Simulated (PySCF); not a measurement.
Isomers of C3H3F3SSi. Method used: TDDFT CAM-B3LYP/def2-SVPD, vertical, gas phase, core orbitals frozen in the response (PySCF). Geometries: GFN2-xTB; one conformer of each isolated species. Triplets are in the Tamm–Dancoff approximation.

A. `CC(=C=S)[Si](F)(F)F`
B. `F[SiH2][C@H](F)C(F)=C=S`
C. `FC(=C=S)[SiH2]C(F)F`
D. `FC(F)(F)C#C[SiH2]S`

Lowest singlet levels (six at most, fewer where fewer were computed) with oscillator strengths:

1. 675 nm (f 0.000); 239 nm (f 0.004); 231 nm (f 0.002); 206 nm (f 0.525); 201 nm (f 0.022); 192 nm (f 0.085); T1 1.45 eV
2. 216 nm (f 0.036); 211 nm (f 0.000); 203 nm (f 0.002); 199 nm (f 0.008); 199 nm (f 0.005); 186 nm (f 0.001); T1 4.85 eV
3. 689 nm (f 0.000); 241 nm (f 0.003); 232 nm (f 0.001); 214 nm (f 0.013); 202 nm (f 0.011); 192 nm (f 0.000); T1 1.42 eV
4. 479 nm (f 0.000); 239 nm (f 0.024); 204 nm (f 0.000); 200 nm (f 0.009); 184 nm (f 0.967); 179 nm (f 0.001); T1 2.28 eV

Problem. Which spectrum belongs to which structure?

Solution. 1 = B, 2 = D, 3 = C, 4 = A.
- A: S1 at 2.59 eV, HOMO→LUMO (99%); Löwdin shares by element: HOMO carbon 50%, sulfur 43%; LUMO carbon 51%, sulfur 40%; HOMO -8.35 and LUMO -1.61 eV.
- B: S1 at 1.84 eV, HOMO→LUMO (99%); Löwdin shares by element: HOMO carbon 43% or more, sulfur 42%, fluorine 9% or more; LUMO carbon 46% or more, sulfur 42%, fluorine 5% or more; HOMO -8.20 and LUMO -2.16 eV.
- C: S1 at 1.80 eV, HOMO→LUMO (99%); Löwdin shares by element: HOMO carbon 44% or more, sulfur 42%, fluorine 9% or more; LUMO carbon 45% or more, sulfur 40%, fluorine 6% or more; HOMO -7.98 and LUMO -2.04 eV; point group Cs, 2 of its 6 listed states under f = 0.0005.
- D: S1 at 5.75 eV, HOMO→LUMO (89%); Löwdin shares by element: HOMO sulfur 77%, silicon 9%, hydrogen 6% or more; LUMO carbon 43% or more, silicon 21%, sulfur 16% (atoms not listed hold the other 21%); HOMO -9.22 and LUMO -0.34 eV.
B and C have S1 within 0.04 eV of each other; their strongest listed levels stand at 6.01 eV (f 0.525) and 5.79 eV (f 0.013).

Cost: 4 timed runs behind this (TDDFT CAM-B3LYP/def2-SVPD; inputs of 11 atoms) took 50 to 74 s of wall time each, on one thread of Arm Neoverse N1 or Arm Neoverse V1. The hosts were shared with other jobs, which can slow a run.
